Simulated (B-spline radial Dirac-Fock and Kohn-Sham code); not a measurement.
These are calculated numbers from a radial finite-basis atomic code; the model is Dirac-Fock (average of configuration) total-energy differences with a finite nucleus, the Breit interaction including its frequency dependence, and self-energy and vacuum-polarisation corrections. Free atoms and ions in their tabulated ground configurations, energies from the vacuum level.

Q: Order these levels by binding energy, lowest first.
A. In⁴⁺ 3d3/2
B. Au 4s
C. Ce³⁺ 3d5/2
D. Bh⁴⁺ 5p1/2
E. Ac⁶⁺ 4p3/2
F. Tl⁺ 4d3/2

A: F (424.9 eV), A (511.5 eV), D (581.8 eV), B (775.0 eV), C (919.6 eV), E (1004.3 eV).
